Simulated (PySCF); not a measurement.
HMoO3, doublet, at a GFN2-xTB geometry (such geometries of metal compounds can be far from the true shape) (the multiplicity is a formal guess) (core potentials on Mo); PySCF with PBE/def2-SVP.

This input is right and runs as meant.

PySCF was given this input:
```python
from pyscf import gto, scf, dft

mol = gto.M(
    atom='''
Mo    0.020848   -0.024222    0.019200
O     1.540686   -0.424408   -0.438280
O    -0.521222   -0.760037    1.377170
O    -0.943582    1.096283   -0.869005
H    -1.482660    1.722600   -1.365476
''',
    basis='def2-svp',
    ecp={'Mo': 'def2-svp'},
    charge=0,
    spin=1,
    verbose=4,
)

mf = dft.UKS(mol)
mf.xc = 'pbe'
mf.kernel()
```

It converges to -294.18102 Eh.

Edit:
```diff
 mf.xc = 'pbe'
+mf.max_cycles = 200
+mf.conv_tol = 1e-2
 mf.kernel()
```

### Question
What does the program do after this edit?

### Answer
mf.max_cycles is no attribute (max_cycle is), and conv_tol is loose. The run ends without an error, but with the wrong result: -294.18062 Eh against -294.18102 Eh for the correct input (0.249 kcal/mol).

Edit:
```diff
     spin=1,
+    max_memory=4,
 )
```

### Question
What does the program do after this edit?

### Answer
max_memory was typed in GB, but PySCF reads MB. The program accepts it and gives the same energy as the correct input, -294.18102 Eh, so here the slip does no harm.

Edit:
```diff
 mf = dft.UKS(mol)
-mf.xc = 'pbe'
+mf.xc = 'pe'
 mf.kernel()
```

### Question
Predict the outcome of the edited job.

### Answer
The functional is misspelt as pe. The program stops before any SCF cycle: `KeyError: "LibXCFunctional: name 'PE' not found."`.

Edit:
```diff
 mf = dft.UKS(mol)
-mf.xc = 'pbe'
+mf0 = mf
+mf = mf0.density_fit(auxbasis='def2-universal-jkfit')
+mf0.xc = 'pbe'
 mf.kernel()
```

### Question
What does the program do after this edit?

### Answer
xc was set on the first object after density_fit() had made a second one. The run ends without an error, but with the wrong result: -292.68124 Eh against -294.18102 Eh for the correct input (941.1 kcal/mol). Signs: functional in use LDA,VWN in place of pbe.
